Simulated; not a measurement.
Reactions of CH4FNTe (`NC(F)[TeH]`).

Computed with an electronic-structure code on PBE0-D4/def2-TZVP structures; ΔE is electronic, products minus reactants. CCSD(T)/CBS is the MP2 limit (def2-TZVPP, def2-QZVPP) plus CCSD(T) − MP2 in def2-TZVPP, frozen cores. This one scheme is used for every species. DFT in def2-TZVPP. def2 core potentials past Kr. For Te outer-core shells are correlated without core-valence functions, which leaves a few kJ/mol of doubt a bond. One conformer a species, not always the lowest.

| reaction | CCSD(T)/CBS(def2) (eV) |
| --- | --- |
| `NC(F)[TeH]` + `O[SiH](O)O` → `O[Si](O)(O)[TeH]` + `NCF` | -1.18 |
| `NC(F)[TeH]` + `N=C[SiH3]` → `N=C([SiH3])[TeH]` + `NCF` | -0.52 |
| `NC(F)[TeH]` + `F[SiH3]` → `F[SiH2][TeH]` + `NCF` | -1.24 |
| `NC(F)[TeH]` + CH₃OH → `COC(F)[TeH]` + NH₃ | -0.09 |
| `NC(F)[TeH]` + H₂ → `NC[TeH]` + H–F | ? |

(1) Fill in the missing values. (An estimate is asked.)

Largest T1 diagnostic: 0.013, for `N=C([SiH3])[TeH]`.

## Answers

(1) Computed: `NC(F)[TeH]` + H₂ → `NC[TeH]` + H–F: -0.91 eV.

Wall times of runs on species here (2 to 10 atoms): PBE0-D4/def2-TZVPP single point (14 runs), 0.05 to 4.5 s each; PBE0-D4/def2-TZVP vibrational analysis (12 runs), 0.15 s to 2.5 min each. They ran on 2 to 4 threads of various AMD EPYC and Arm Neoverse processors (where recorded). Some hosts were shared, and the program was a development build.
